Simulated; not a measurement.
`C[SiH](C)[SiH2]F` → `C[SiH2]C` + `F[SiH]` at 500 K and 1 bar (silylene formation by 1,1-elimination).

Calculated with an electronic-structure code (gas phase, PBE0-D4/def2-TZVP geometries, no zero-point term in ΔE). CCSD(T)/CBS is the MP2 limit (def2-TZVPP, def2-QZVPP) plus CCSD(T) − MP2 in def2-TZVPP, frozen cores. This one scheme is used for every species. Each species was taken in one conformer, which may not be the lowest.

```json
{"species": "`C[SiH](C)[SiH2]F`", "CCSD(T)/CBS energy (Eh)": "-759.55313", "H − E (kJ/mol)": "328.5", "S (J/(mol·K))": "472.9"}
{"species": "`C[SiH2]C`", "CCSD(T)/CBS energy (Eh)": "-370.01595", "H − E (kJ/mol)": "276.4", "S (J/(mol·K))": "354.4"}
{"species": "`F[SiH]`", "CCSD(T)/CBS energy (Eh)": "-389.46371", "H − E (kJ/mol)": "40.7", "S (J/(mol·K))": "260.3"}
```

H − E and S are ideal-gas, rigid-rotor, harmonic terms from PBE0-D4/def2-TZVP, for one conformer and one mirror image of each species. 1 Eh = 2625.50 kJ/mol, R = 8.31446 J/(mol·K).

Problem. By hand: ΔE, ΔH, ΔS and ΔG.

Solution. ΔE = (-370.01595) + (-389.46371) − (-759.55313) = 0.07347 Eh = 192.9 kJ/mol. Δ(H − E) = 276.4 + 40.7 − 328.5 = -11.4, so ΔH = 181.5 kJ/mol. ΔS = 354.4 + 260.3 − 472.9 = 141.8 J/(mol·K). ΔG = 181.5 − 500 × (141.8)/1000 = 110.6 kJ/mol.

Problem. By hand: the equilibrium constant, and the temperature at which ΔG would vanish if ΔH and ΔS stayed fixed.

Solution. log₁₀ K = −ΔG/(RT ln 10) = -11.6. ΔG = 0 at ΔH/ΔS = 1280 K.

The number of gas molecules changes by +1, which sets the sign of ΔS. A doubt of 5 kJ/mol in ΔE shifts log₁₀ K by 0.5 here. Other conformers and mirror images would add mixing entropy, several J/(mol·K) or more a flexible species. Modes under 60 cm⁻¹, often nearly free rotors, make the harmonic entropy too high. These are equilibria of isolated gas molecules and say nothing of rates. Largest T1 diagnostic: 0.015 (customary marks: 0.02 for closed shells, 0.045 for open ones).

Wall-clock times of runs on species here (3 to 14 atoms): PBE0-D4/def2-TZVPP single point (3 runs), 0.4 to 7.5 s each on 2 to 4 threads; CCSD(T)/def2-QZVPP single point, 4.4 s on 2 threads; PBE0-D4/def2-TZVP relaxation (3 runs), 3 to 58 s each on 2 to 4 threads; MP2/def2-QZVPP single point (2 runs), 17 to 56 s each on 2 to 4 threads; CCSD(T)/def2-TZVPP single point (3 runs), 0.75 s to 24 min each on 2 to 4 threads; PBE0-D4/def2-TZVP vibrational analysis (3 runs), 3.7 s to 6.3 min each on 2 to 4 threads. The processor was Arm Neoverse N1 (where recorded). Some hosts were shared with other jobs. The program was a development build.
